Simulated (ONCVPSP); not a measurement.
## Pseudopotential generation for In: ONCV, LDA (Perdew-Wang 92), scalar-relativistic.

ONCVPSP 4.0.1 was run on this input:

```
# ATOM AND REFERENCE CONFIGURATION
# atsym  z   nc   nv     iexc    psfile
  In 49.00    9    2  -001012      upf
#
#   n    l    f
    1    0    2.00
    2    0    2.00
    2    1    6.00
    3    0    2.00
    3    1    6.00
    3    2   10.00
    4    0    2.00
    4    1    6.00
    4    2   10.00
    5    0    1.00
    5    1    2.00
#
# PSEUDOPOTENTIAL AND OPTIMIZATION
# lmax
    2
#
#   l,   rc,      ep,       ncon, nbas, qcut
    0    1.55    0.00    5    9    4.20
    1    2.10    0.00    4    8    3.80
    2    1.65    0.05    3    7    5.10
#
# LOCAL POTENTIAL
# lloc, lpopt,  rc(5),   dvloc0
    4    3    1.30    1.00
#
# VANDERBILT-KLEINMAN-BYLANDER PROJECTORs
# l, nproj, debl
    0    2    3.90
    1    2    3.80
    2    2    1.20
#
# MODEL CORE CHARGE
# icmod, fcfact, rcfact
    0    0.00    0.00
#
# LOG DERIVATIVE ANALYSIS
# epsh1, epsh2, depsh
   -2.00    5.00    0.02
#
# OUTPUT GRID
# rlmax, drl
    6.00    0.01
#
# TEST CONFIGURATIONS
# ncnf
    4
# nvcnf
#   n    l    f
    2
    5    0    2.00
    5    1    1.00
#
    2
    5    0    2.00
    5    1    0.00
#
    2
    5    0    1.00
    5    1    0.00
#
    2
    5    0    2.00
    5    1    0.50
#
```

Command:

```bash
oncvpsp.x < In.dat > In.out
```

Resulting log (shortened: citation, most of the input echo, consistency checks and plot data are left out):

```
ONCVPSP  (Optimized Norm-Conservinng Vanderbilt PSeudopotential)
scalar-relativistic version 4.0.1

#   n    l    f        energy (Ha)
    1    0    2.00    -1.0187944E+03
    2    0    2.00    -1.5262698E+02
    2    1    6.00    -1.3708261E+02
    3    0    2.00    -2.8991852E+01
    3    1    6.00    -2.3901118E+01
    3    2   10.00    -1.5973143E+01
    4    0    2.00    -4.4514948E+00
    4    1    6.00    -2.9294291E+00
    4    2   10.00    -7.4670573E-01
    5    0    1.00    -3.4835243E-01
    5    1    2.00    -1.2459966E-01

Reference configufation results
  iterations    25
  all-electron total energy (Ha)   -5.87622884D+03

Begin loop to  construct optimized pseudo wave functions
and semi-local pseudopoentials for all angular momenta

   Wellstate for l =  0  n =  7
     eigenvalue =   3.5516
     asymptotic potential =   4.0516
     half-point radius =  3.1246

Calculating optimized projector #   1

 for l=   0

    Fraction of norm inside rc  0.108403
    Optimizing pswf for qcut=   4.20 a_B^-1,  ecut=   8.83 Ha

optimize: ERROR ps0norm > uunorm, code will stop
```

The run stopped because the continuity conditions at rc already need more norm inside rc than the all-electron wave has, so norm conservation cannot be met.

The run took about 0.47 s on one core of a shared server CPU.
